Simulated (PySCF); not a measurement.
Ligand exchange on a metal centre used in film growth or etching (W Cl-CH3). All species are isolated molecules in the gas phase. One relaxed conformer stands for each flexible species; it need not be the lowest.

The HOMO–LUMO gap from two functionals at the same geometries (PBE-D3(BJ)/def2-SVP), both in PySCF: PBE-D3(BJ)/def2-TZVP and TPSSh-D3(BJ)/def2-TZVP. 

```
species                                     PBE-D3(BJ)/def2-TZVP (eV)  TPSSh-D3(BJ)/def2-TZVP (eV)
------------------------------------------  -------------------------  ---------------------------
0 of 6 Cl replaced by CH3 ([W(Cl)6])                             2.11                         2.89
1 of 6 Cl replaced by CH3 ([W(Cl)5(CH3)])                        1.61                         2.43
2 of 6 Cl replaced by CH3 ([W(Cl)4(CH3)2])                       1.96                         2.82
3 of 6 Cl replaced by CH3                                        2.60                         3.54
5 of 6 Cl replaced by CH3 ([W(Cl)(CH3)5])                        2.66                         3.64
6 of 6 Cl replaced by CH3 ([W(CH3)6])                            2.97                         3.94
```

Over these rows, drawn at random from the members with no instability flagged (it was tested for open shells, ions and some series alone), PBE minus TPSSh-D3(BJ): mean -0.89 eV, from -0.98 eV to -0.78 eV.
